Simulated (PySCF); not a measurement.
Job file and geometry (Å, from PBE0-D3(BJ)/def2-SVP) of an NMR shielding run on `C[O][Zr]([NH2])([NH2])[O]C`, C$_{2}$H$_{10}$N$_{2}$O$_{2}$Zr, GIAO KT2/pcSseg-1 Zr:def2-TZVP NMR shielding, core potentials past Kr, else non-relativistic, gas phase (PySCF 2.14.0, density-fitted response routines); density fitting, a coarse starting grid and PySCF grid level 2 are the driver's defaults:

```
$ OMP_NUM_THREADS=1 python probes_run.py task.json out

{"job": {"kind": "nmr", "xc": "KT2", "basis": {"default": "pcSseg-1", "Zr": "def2-TZVP"}, "pop": false}, "charge": 0, "multiplicity": 1}
Zr     0.450681     0.227977     0.254756
N      0.712202     0.925018     2.162180
H      1.401002     0.587512     2.831419
H      0.118389     1.602351     2.635439
N      2.238557     0.488551    -0.715078
H      2.619691    -0.103141    -1.449952
H      2.877582     1.268463    -0.577396
O     -0.981050     1.299222    -0.482568
C     -1.858320     1.982231    -1.300836
H     -1.335275     2.737966    -1.915891
H     -2.624929     2.509953    -0.704673
H     -2.387120     1.297272    -1.989157
O      0.073062    -1.665466     0.136195
C     -0.260422    -2.998213     0.266584
H      0.492870    -3.546164     0.862244
H     -0.327549    -3.490958    -0.720802
H     -1.237911    -3.123162     0.767785
```

**Question.** Write the output of this run.

**Answer.** 
```
coarse grid: 63888 points
cycle   1  E = -392.3420746277  dE = -2.803e+00  |g| = 3.241e+00  |ddm| = 5.504e+00
cycle   2  E = -367.8544872790  dE =  2.449e+01  |g| = 9.239e+00  |ddm| = 2.224e+01
cycle   3  E = -394.0685190685  dE = -2.621e+01  |g| = 1.646e+00  |ddm| = 2.176e+01
cycle   4  E = -393.3636231224  dE =  7.049e-01  |g| = 2.665e+00  |ddm| = 2.799e+00
cycle   5  E = -394.7678664076  dE = -1.404e+00  |g| = 4.240e-01  |ddm| = 1.426e+00
cycle   6  E = -394.7587551550  dE =  9.111e-03  |g| = 5.044e-01  |ddm| = 6.209e-01
cycle   7  E = -394.8157378247  dE = -5.698e-02  |g| = 5.046e-02  |ddm| = 3.003e-01
cycle   8  E = -394.8164277278  dE = -6.899e-04  |g| = 1.905e-02  |ddm| = 5.412e-02
cycle   9  E = -394.8164811627  dE = -5.343e-05  |g| = 1.231e-02  |ddm| = 1.853e-02
cycle  10  E = -394.8165066990  dE = -2.554e-05  |g| = 4.758e-03  |ddm| = 9.351e-03
cycle  11  E = -394.8165117803  dE = -5.081e-06  |g| = 4.226e-04  |ddm| = 3.582e-03
final grid: 134944 points
cycle  12  E = -394.8164283314  dE =  1.168e-07  |g| = 1.070e-03  |ddm| = 1.665e-03
cycle  13  E = -394.8164268170  dE =  1.514e-06  |g| = 2.826e-03  |ddm| = 2.608e-03
cycle  14  E = -394.8164285913  dE = -1.774e-06  |g| = 1.552e-04  |ddm| = 1.836e-03
cycle  15  E = -394.8164285967  dE = -5.357e-09  |g| = 5.931e-05  |ddm| = 1.454e-04
cycle  16  E = -394.8164285974  dE = -7.426e-10  |g| = 1.484e-05  |ddm| = 4.428e-05
converged SCF energy = -394.8164285974

GIAO shielding tensors (ppm)
atom      isotropic    diamagn.    paramagn.     s11        s22        s33       span
  0 Zr         nan         nan         nan        nan        nan        nan        nan
  1 N      132.742     319.178    -186.436    -44.602    189.161    253.667    298.269
  2 H       27.533      30.959      -3.426     23.838     26.266     32.496      8.658
  3 H       27.280      31.367      -4.087     23.884     25.599     32.356      8.471
  4 N      140.282     318.657    -178.375    -25.662    192.491    254.017    279.679
  5 H       27.721      31.468      -3.747     24.362     26.067     32.733      8.371
  6 H       27.649      30.716      -3.067     24.352     25.811     32.784      8.432
  7 O      127.829     404.747    -276.918     21.260     96.167    266.059    244.799
  8 C      119.384     240.814    -121.430     86.878     89.148    182.127     95.249
  9 H       26.820      27.522      -0.702     23.723     24.778     31.958      8.235
 10 H       27.101      27.241      -0.140     23.704     24.905     32.695      8.991
 11 H       26.915      28.593      -1.679     23.582     24.990     32.172      8.589
 12 O      131.934     404.789    -272.855     41.932     99.741    254.129    212.197
 13 C      119.758     240.509    -120.751     87.735     89.161    182.379     94.645
 14 H       26.879      27.182      -0.302     23.646     24.810     32.182      8.536
 15 H       27.029      27.754      -0.725     23.717     24.813     32.556      8.839
 16 H       26.921      28.185      -1.264     23.638     24.911     32.213      8.575
```

**Question.** Turn these shieldings into chemical shifts. Shifts are taken against calculated references (same method and geometry level): 15N (σ = 264.30 ppm) against NH3; 1H (σ = 31.18 ppm), 13C (σ = 183.22 ppm) against TMS; 17O (σ = 330.66 ppm) against H2O.

**Answer.** Averaging equivalent atoms: N 1/4: 127.8; H 9/10/11/14/15/16: 4.23; H 2/3/5/6: 3.63; O 7/12: 200.8; C 8/13: 63.6 ppm. No reference was computed at this level for Zr. Experimental scales use liquid or dissolved standards, which lie at an offset from isolated NH3 (liquid NH3: subtract about 20 ppm) and H2O (liquid H2O: subtract about 36 ppm).

Zr is described by an effective core potential, so it has no shielding of its own here; spin–orbit effects on the atoms bonded to it, which can be large, are absent, and the values of these neighbours are rough.

Size and cost of the density-fitted run: 192 basis functions, 110 s wall time on 1 thread of an AMD EPYC, shared host; peak memory 1.1 GiB.
